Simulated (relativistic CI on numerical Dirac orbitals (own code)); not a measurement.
**Line list: Electric-dipole lines, Bk55+**

Computed by Dirac-Coulomb-Breit CI, KLI orbitals optimised for each configuration, a model potential for QED, unscaled Slater integrals (own radial code, finite nucleus).

Configurations in the expansion (outside the closed core [Ar] 3d10): 4s2 4p6 4d6, 4s2 4p6 4d5 4f, 4s2 4p5 4d7, 4s2 4p4 4d8, 4s 4p6 4d7, 4s 4p6 4d6 4f, 4p6 4d8, 4s 4p5 4d8, 4s2 4p6 4d5 5s, 4s2 4p6 4d5 5d, 4s2 4p4 4d7 5s, 4s2 4p6 4d4 5s2, 4s 4p6 4d6 5s, 4s2 4p6 4d5 6s, 4p6 4d7 5s, 4s 4p6 4d5 5s2. Levels of other configurations are missing.

| λ vac (nm) | Lower | Upper | A (s⁻¹) | gf | Branching (%) |
| --- | --- | --- | --- | --- | --- |
| 2.8921 | 4s2 4p6 4d6 3F_4 [1] | 4s2 4p6 4d5 4f 3D°_3 [174] | 2.94e+12 | 2.58e+00 | 39.1 |
| 2.9035 | 4s2 4p6 4d6 3P_2 [2] | 4s2 4p6 4d5 4f 3P°_1 [181] | 7.59e+12 | 2.88e+00 | 96.1 |
| 2.9103 | 4s2 4p6 4d6 3F_4 [1] | 4s2 4p6 4d5 4f 3G°_3 [168] | 7.06e+11 | 6.28e-01 | 54.0 |
| 2.9132 | 4s2 4p6 4d6 3F_4 [1] | 4s2 4p6 4d5 4f 3F°_4 [167] | 8.56e+12 | 9.80e+00 | 99.6 |
| 2.9137 | 4s2 4p6 4d6 3P_0 [3] | 4s2 4p6 4d5 4f 3D°_1 [196] | 7.56e+12 | 2.89e+00 | 89.1 |
| 2.9187 | 4s2 4p6 4d6 3F_4 [1] | 4s2 4p6 4d5 4f 3D°_3 [164] | 4.34e+12 | 3.88e+00 | 60.7 |
| 2.9213 | 4s2 4p6 4d6 3P_2 [2] | 4s2 4p6 4d5 4f 3D°_3 [174] | 4.49e+12 | 4.02e+00 | 59.7 |
| 2.9233 | 4s2 4p6 4d6 3P_2 [2] | 4s2 4p6 4d5 4f 3D°_2 [173] | 6.71e+12 | 4.30e+00 | 98.5 |
| 2.9441 | 4s2 4p6 4d6 3F_4 [1] | 4s2 4p6 4d5 4f 3G°_5 [158] | 3.60e+12 | 5.15e+00 | 94.0 |
| 2.9447 | 4s2 4p6 4d6 3F_4 [1] | 4s2 4p6 4d5 4f 3G°_5 [156] | 2.92e+12 | 4.17e+00 | 88.4 |
| 2.9485 | 4s2 4p6 4d6 3P_2 [2] | 4s2 4p6 4d5 4f 3D°_3 [164] | 2.76e+12 | 2.52e+00 | 38.6 |
| 2.9930 | 4s2 4p6 4d6 3F_4 [1] | 4s2 4p5 4d7 3G°_5 [143] | 6.20e+11 | 9.16e-01 | 70.7 |
| 3.5258 | 4s2 4p6 4d6 3H_6 [8] | 4s2 4p5 4d7 3G°_5 [172] | 7.94e+11 | 1.63e+00 | 92.2 |
| 3.5674 | 4s2 4p6 4d6 3H_6 [8] | 4s2 4p5 4d7 3H°_6 [163] | 6.43e+11 | 1.59e+00 | 89.1 |
| 3.5726 | 4s2 4p6 4d6 3F_4 [1] | 4s2 4p5 4d7 3D°_3 [54] | 4.33e+11 | 5.80e-01 | 85.7 |
| 3.5768 | 4s2 4p6 4d6 5D_4 [5] | 4s2 4p6 4d5 4f 3F°_4 [150] | 5.14e+11 | 8.87e-01 | 43.9 |
| 3.5956 | 4s2 4p6 4d6 3F_4 [1] | 4s2 4p5 4d7 3F°_4 [53] | 4.16e+11 | 7.26e-01 | 93.9 |
| 3.6464 | 4s2 4p6 4d6 3F_4 [1] | 4s2 4p6 4d5 4f 3G°_5 [49] | 5.21e+11 | 1.14e+00 | 98.4 |
| 3.6472 | 4s2 4p6 4d6 3H_6 [8] | 4s2 4p5 4d7 3I°_7 [148] | 3.41e+11 | 1.02e+00 | 98.8 |
| 3.6484 | 4s2 4p6 4d6 3G_5 [7] | 4s2 4p6 4d5 4f 3H°_6 [146] | 5.19e+11 | 1.35e+00 | 95.9 |

Terms are leading LS components. Brackets give the number of a level in order of energy, since labels repeat. The list gives strong lines, with weight on those to low levels, without lines whose two gauges differ by over a factor of 2.5, among the lowest 200 of 2774 levels, so that lines to higher ones, which can be the strongest, are missing. Levels whose partners in the same complex of configurations lie outside the list can be far off, and so can their lines. Rates are taken at the computed energies, electric ones in the length gauge.

At this charge energies of transitions that change n are usually good to better than 1 %, and those within a shell (Δn = 0) to a few per cent.

LS names give the leading component of a level, which can be under half, so a name can repeat, a term be missing and a line seem to break the LS rules.

Timing: the run behind this took 2.1 s of wall time on one thread (processor not recorded).
